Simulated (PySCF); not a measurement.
An element was calculated at PBE0 (PySCF 2.14, ECP, a triple-zeta basis, no spin-orbit coupling), in the ground configurations that NIST lists.

| Property | Result |
| --- | --- |
| first ionisation energy | 11.678 eV |
| second ionisation energy | 19.869 eV |
| third ionisation energy | 28.671 eV |
| polarisability of the atom | 34.3 bohr³ |

Task: Which element is it?

Result: Radon (Rn, Z = 86), in aug-cc-pVTZ-PP with one added diffuse shell each of d, f type with ECP60MDF. NIST lists 10.748, 18.99 ± 0.06, 29.4 ± 1 eV for these ionisation energies.
